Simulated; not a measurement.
Species: Si29H34O (one Si=O double bond), charge 0, multiplicity 1, gas phase. Level: B3LYP-D3(BJ)/def2-SVP // PBE-D3(BJ)/def2-SVP. B3LYP has the VWN-RPA correlation part, as in Gaussian.  1 Ha = 27.2114 eV.

| state (all at the geometry of the parent) | total energy (Ha) |
|---|---|
| parent, N electrons | -8489.47130 |
| N − 1 electrons | -8489.19576 |
| N + 1 electrons | -8489.51755 |

Q: Work out the vertical ionisation energy, the vertical electron affinity, and from them the chemical potential μ = −(IE + EA)/2, the hardness η = IE − EA and the electrophilicity μ²/(2η).

A: IE = E(N − 1) − E(N) = 0.27554 Ha = 7.50 eV. EA = E(N) − E(N + 1) = 0.04625 Ha = 1.26 eV. Both are measured against an electron at rest far away. Fundamental gap IE − EA = 6.24 eV. The basis has no diffuse functions, which puts the anion too high, so the affinity is too small and the gap too large. μ = −(7.50 + 1.26)/2 = -4.38 eV. η = 6.24 eV. μ²/(2η) = 1.54 eV.
